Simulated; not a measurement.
Species: C$_{3}$H$_{7}$Cl, charge 0, singlet. C3H7Cl (SMILES CC(C)Cl).
B3LYP-D3(BJ)/def2-TZVP minimum from the program:
```xyz
11

C     -1.0110    -1.3096    -0.1163
C      0.0266    -0.2759    -0.5061
C      1.4538    -0.7411    -0.2964
Cl    -0.2545     1.2498     0.4621
H     -0.9023    -1.5876     0.9329
H     -0.8774    -2.2069    -0.7262
H     -2.0213    -0.9336    -0.2716
H     -0.1216     0.0401    -1.5375
H      1.6232    -1.0052     0.7483
H      1.6417    -1.6259    -0.9103
H      2.1671     0.0324    -0.5778
```

Atomisation energy term by term, kcal/mol (programs: the program). UHF or UKS for unpaired electrons; spin-orbit terms are left out. Cores are frozen in correlated methods. Rows without X2C or -DK are non-relativistic. CBS(X,Y): correlation extrapolated as X^-3, Hartree-Fock from the larger set. A bracket is a step between two methods taken in the basis named. 'core' is core correlation in cc-pwCVTZ (1s frozen past Ne), 'X2C' scalar relativity in cc-pVTZ-DK, both at CCSD(T). For partners of very few electrons the exact lower level stands in for a higher one.

| term | basis | kcal/mol |
|---|---|---|
| Hartree-Fock | cc-pV(Q+d)Z | 748.68 |
| CCSD correlation | CBS(cc-pV(T+d)Z,cc-pV(Q+d)Z) | 226.05 |
| (T) | CBS(cc-pV(T+d)Z,cc-pV(Q+d)Z) | 13.55 |
| CCSDT(Q) - CCSD(T) | cc-pV(D+d)Z | 0.40 |
| core correlation | cc-pwCVTZ | 3.56 |
| scalar relativity | X2C, cc-pVTZ-DK | -0.76 |
| minus zero-point energy | B3LYP-D3(BJ)/def2-TZVP, harmonic | -59.25 |
| sum: D0 |  | 932.2 |
